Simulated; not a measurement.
Reaction (ligand exchange at the Si–C bond): `CC(C)([SiH3])S` + `[NH2][SnH2][OH]` → `[OH][SnH2][NH][SiH3]` + `CC(C)S`

Gas-phase electronic energies from the program, PBE0-D4/def2-TZVP geometries. CBS: MP2 limit from def2 TZ/QZ plus the TZ coupled-cluster correction, frozen cores. Functionals use def2-TZVPP. def2 core potentials past Kr. For Sn outer-core shells are correlated without core-valence functions, which leaves a few kJ/mol of doubt a bond. One conformer a species, not always the lowest.

```
               species  PBE0-D4 energy (Eh)
      `CC(C)([SiH3])S`           -807.68124
     `[NH2][SnH2][OH]`           -347.21100
`[OH][SnH2][NH][SiH3]`           -637.81474
              `CC(C)S`           -517.10567
```

**Question.** Work out ΔE.

**Answer.** ΔE = (-637.81474) + (-517.10567) − (-807.68124) − (-347.21100) = -0.02817 Eh = -74.0 kJ/mol. CCSD(T)/CBS gives -78.8 kJ/mol.

Largest T1 diagnostic among the species: 0.013.

In def2-TZVPP, CCSD(T) changes the Hartree–Fock value by +23.9 kJ/mol (the triples alone add +3.8 kJ/mol) and MP2 changes it by +25.5 kJ/mol. The D4 term adds +7.7 kJ/mol with B3LYP and +4.1 kJ/mol with PBE0; it sums over pairs of atoms, weighted by their polarisabilities, and B3LYP, whose exchange is more repulsive, gets the larger term.

B3LYP here is the variant with VWN-RPA as its local correlation; programs differ in this.

Wall times of runs on species here (8 to 15 atoms): PBE0-D4/def2-TZVPP single point (4 runs), 1.8 to 4.2 s each on 2 to 4 threads, plus one NVIDIA H100 GPU for one of the runs; PBE0-D4/def2-TZVP vibrational analysis (2 runs), 93 s each on 2 to 4 threads. They ran on AMD EPYC 7R13 or Arm Neoverse V1 (where recorded). Some hosts and some GPUs were shared with other jobs. The program was a development build.
